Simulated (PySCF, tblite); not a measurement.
C5H11GeNO.
Structure used (GFN2-xTB), in Å, numbered top down from 1:
```
atom  x, y, z in Å
C1    -3.0159    0.8149    0.0231
C2    -2.9573   -0.5029    0.0359
C3    -1.6968   -1.3175    0.0109
N4    -0.5103   -0.5417   -0.2662
C5     0.4356   -0.2814    0.6534
O6     0.4463   -0.7754    1.7618
Ge7    1.8948    0.9625    0.0759
C8     3.6646    0.2013    0.4647
H9    -2.1290    1.4284    0.0001
H10   -3.9548    1.3395    0.0490
H11   -3.8613   -1.0956    0.0746
H12   -1.5412   -1.7796    0.9921
H13   -1.7952   -2.1176   -0.7333
H14   -0.4804   -0.0393   -1.1410
H15    1.7452    2.2839    0.7841
H16    1.7379    1.2871   -1.4023
H17    4.4576    0.9219    0.2834
H18    3.7036   -0.1033    1.5076
H19    3.8468   -0.6761   -0.1510
```

Jobs on this species (19 atoms, 88 electrons) with PySCF (density fitting) and tblite. Hardware of each: Arm Neoverse V1, one thread, on a shared host. Other jobs ran on the host; a repeat could differ by tens of per cent or more.

```csv
level and settings,work,basis functions,SCF cycles,wall time
PBE0/pcSseg-1,"shieldings, charges and field gradients",215,?,?
GFN2-xTB,Hessian by finite differences,–,–,–
GFN2-xTB,L-BFGS relaxation,–,–,–
```

Task: Fill in the missing figures.

Result: 
- PBE0/pcSseg-1; shieldings, charges and field gradients: 40 s, 13 SCF cycles
